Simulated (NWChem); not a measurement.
```json
[
 {"": "A", "SMILES": "I[Se]Br", "formula": "SeIBr", "geometry optimised at": "PBE0/def2-SVP"},
 {"": "B", "SMILES": "OB1OCCO1", "formula": "C2H5BO3", "geometry optimised at": "B3LYP/6-31G* (spherical d)"},
 {"": "C", "SMILES": "[Sn]([OH])([OH])([OH])[OH]", "formula": "SnH4O4", "geometry optimised at": "PBE0/def2-SVP"},
 {"": "D", "SMILES": "[I][Cd][SiH3]", "formula": "CdSiH3I", "geometry optimised at": "PBE0/def2-SVP"}
]
```

### Question
Rank by dipole moment, lowest first, as NWChem gives it at PW6B95/def2-SVP; def2 core potentials past Kr. Flexible species stand in one conformer each, which need not be the lowest.

### Answer
C (0.00 D), A (0.61 D), D (2.25 D), B (2.50 D)
